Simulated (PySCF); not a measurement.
## Which setting was changed?

Settings: PySCF, density fitting, no solvent, no relativity; the PBE0-D3(BJ)/def2-SVP geometry of a molecule is the same in every run. Shieldings use GIAOs. All basis functions are spherical. Starting from PBE0/6-311+G(2d,p), one thing was changed at a time: the basis to cc-pVTZ, the basis to STO-3G, the basis to pcSseg-0.

Changes against PBE0/6-311+G(2d,p) in 5 molecules:

| molecule | changed to | mean 13C shielding (ppm) | HOMO energy (eV) | mean 1H shielding (ppm) |
| --- | --- | --- | --- | --- |
| [NH3+][BH2-]C#CC(=O)O | cc-pVTZ | +1.1 | +0.08 | -0.34 |
| [NH3+][BH2-]C#CC(=O)O | STO-3G | +78.8 | +3.43 | +1.22 |
| [NH3+][BH2-]C#CC(=O)O | pcSseg-0 | -1.8 | 0.00 | +1.14 |
| CB(F)OCF | cc-pVTZ | +0.1 | +0.13 | -0.20 |
| CB(F)OCF | STO-3G | +53.3 | +3.92 | +1.82 |
| CB(F)OCF | pcSseg-0 | +0.8 | +0.18 | +0.90 |
| COB(C#N)OC | cc-pVTZ | +0.7 | +0.05 | -0.23 |
| COB(C#N)OC | STO-3G | +56.7 | +3.20 | +2.05 |
| COB(C#N)OC | pcSseg-0 | -0.1 | +0.19 | +0.84 |
| [SiH3][C@@H]1C=C(Cl)C1 | cc-pVTZ | +0.4 | +0.03 | -0.10 |
| [SiH3][C@@H]1C=C(Cl)C1 | STO-3G | +59.8 | +1.84 | +2.45 |
| [SiH3][C@@H]1C=C(Cl)C1 | pcSseg-0 | +3.4 | -0.18 | +1.49 |
| C#C[C@@H]([SiH3])CCl | cc-pVTZ | +0.9 | +0.05 | -0.11 |
| C#C[C@@H]([SiH3])CCl | STO-3G | +57.5 | +2.01 | +2.51 |
| C#C[C@@H]([SiH3])CCl | pcSseg-0 | +5.3 | -0.17 | +1.56 |

For `C#CC[C@@H]([SiH3])Cl` the PBE0/6-311+G(2d,p) run gave mean 13C shielding 128.2 ppm, HOMO energy -7.99 eV, mean 1H shielding 28.07 ppm. The changed runs lost their labels:

```
run  mean 13C shielding (ppm)  HOMO energy (eV)  mean 1H shielding (ppm)
  A                     129.1             -7.95                    27.97
  B                     133.3             -8.11                    29.57
  C                     185.3             -6.04                    30.48
```

**Question.** Which run belongs to which change?

**Answer.** A: cc-pVTZ; B: pcSseg-0; C: STO-3G.

| run | change of mean 13C shielding (ppm), here / mean of the others | change of HOMO energy (eV), here / mean of the others | change of mean 1H shielding (ppm), here / mean of the others | next best match |
| --- | --- | --- | --- | --- |
| A | +0.9 / +0.6 | +0.04 / +0.07 | -0.10 / -0.20 | pcSseg-0 |
| B | +5.1 / +1.5 | -0.12 / 0.00 | +1.50 / +1.19 | cc-pVTZ |
| C | +57.1 / +61.2 | +1.95 / +2.88 | +2.41 / +2.01 | pcSseg-0 |

Each run is given to the change whose mean effect on the other molecules lies nearest, every quantity measured in units of its scatter between molecules.

**Question.** Would one quantity have been enough? Give each run to the change with the nearest mean effect on that quantity alone.

**Answer.** mean 13C shielding: 3 of 3 runs rightly; HOMO energy: 3 of 3 runs rightly; mean 1H shielding: 3 of 3 runs rightly.

Only sets that this rule tells apart clearly are shown.

Wall time of the runs with 11 to 13 atoms in the input: PBE0/STO-3G NMR shielding (6 runs), 2.5 to 6.1 s each; PBE0/pcSseg-0 NMR shielding (6 runs), 4.3 to 10 s each; PBE0/6-311+G(2d,p) NMR shielding (6 runs), 16 to 42 s each; PBE0/cc-pVTZ NMR shielding (6 runs), 25 to 68 s each. They ran on one thread of Arm Neoverse N1 or Arm Neoverse V1. The times give a sense of scale, and aren't a controlled comparison. The hosts were shared with other jobs.
